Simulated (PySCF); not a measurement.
PySCF was given this input:
```python
from pyscf import gto, scf, dft, solvent

mol = gto.Mole()
mol.atom = '''
    B    -0.56584048    0.64291002   -0.39835095
    F    -1.70676336    0.28414424   -0.97903305
    O    -0.17925617    1.91282759   -0.35599184
    H    -0.74222450    2.57759269   -0.75569796
    Se    0.55283671   -0.70187297    0.39911036
    H     1.56989825    0.21161924    0.83693272
'''
mol.basis = '6-31g*'
mol.verbose = 4
mol.build()

mf = dft.RKS(mol)
mf.xc = 'm062x'
mf = mf.PCM()
mf.with_solvent.method = 'IEF-PCM'
mf.with_solvent.eps = 35.688
mf.kernel()
```

### Question
What does this run give for the Mulliken (on the basis functions themselves) charges in atom order, HOMO-LUMO gap, nuclear repulsion energy, dipole moment?

### Answer

- Mulliken (on the basis functions themselves) charges in atom order = B1 0.60, F2 -0.30, O3 -0.60, H4 0.48, Se5 -0.35, H6 0.17
- HOMO-LUMO gap = 10.29 eV
- nuclear repulsion energy = 234.5587 Eh
- dipole moment = 2.87 D

### Question
Roughly what does it cost on one core?

### Answer
around 26 core-seconds (rough).
